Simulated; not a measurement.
Values are calculated unless marked as measured or tabulated.
All-electron atom: Es in [Hg] 5f11 6p5 7s2 7p1 (not the ground configuration).

Code: a radial shooting solver on a logarithmic mesh with Libxc functionals. Model: Dirac Kohn-Sham, PBE, spin-unpolarised, spherical densities, finite nucleus; open shells are shared between the two j in proportion to 2j + 1; Fermi nuclear charge, rms radius 5.85 fm (estimated from 0.836 A^(1/3) + 0.57 fm).

Energy parts (hartree):
part                       energy
total                 -33968.5924
kinetic                43411.1307
electron-nucleus      -89351.9844
Hartree                12521.9897
exchange-correlation    -549.7283

Orbitals (lengths in bohr, moments of r in powers of bohr; <r^-3> diverges for s and p1/2):
orbital,occ.,eigenvalue (hartree),<r^-3>
1s1/2,2,-5093.198,-
2s1/2,2,-978.9334,-
2p1/2,2,-947.8134,-
2p3/2,4,-743.8903,46290
3s1/2,2,-252.8889,-
3p1/2,2,-238.3419,-
3p3/2,4,-190.4589,11860
3d3/2,4,-167.4802,2127
3d5/2,6,-158.2073,1562
4s1/2,2,-67.20336,-
4p1/2,2,-60.43052,-
4p3/2,4,-47.49288,3260
4d3/2,4,-36.76708,557.5
4d5/2,6,-34.45690,397.4
4f5/2,6,-20.32391,102.5
4f7/2,8,-19.68646,94.94
5s1/2,2,-15.49758,-
5p1/2,2,-12.71314,-
5p3/2,4,-9.39714,830.3
5d3/2,4,-5.31421,121.2
5d5/2,6,-4.82272,84.68
6s1/2,2,-2.32276,-
6p1/2,1.66667,-1.49270,-
6p3/2,3.33333,-0.97042,121.4
5f5/2,4.71429,-0.40386,11.41
5f7/2,6.28571,-0.33675,10.18
7s1/2,2,-0.22417,-
6d3/2,0,-0.13984,6.871
6d5/2,0,-0.11374,4.285
7p1/2,0.333333,-0.09729,-
7p3/2,0.666667,-0.06266,7.986

The highest occupied level is 7p3/2 at -1.705 eV. The configuration is held as typed, so some empty levels lie below it. The density falls to 0.001 e/bohr^3 at r = 5.39 bohr. Summed over all electrons, <r^2> = 109.8 bohr^2, which gives a Langevin (diamagnetic) susceptibility term of -87 x 10^-6 cm^3/mol.

Timing: the calculation behind this took 0.32 s (wall time) on one thread (processor not recorded).
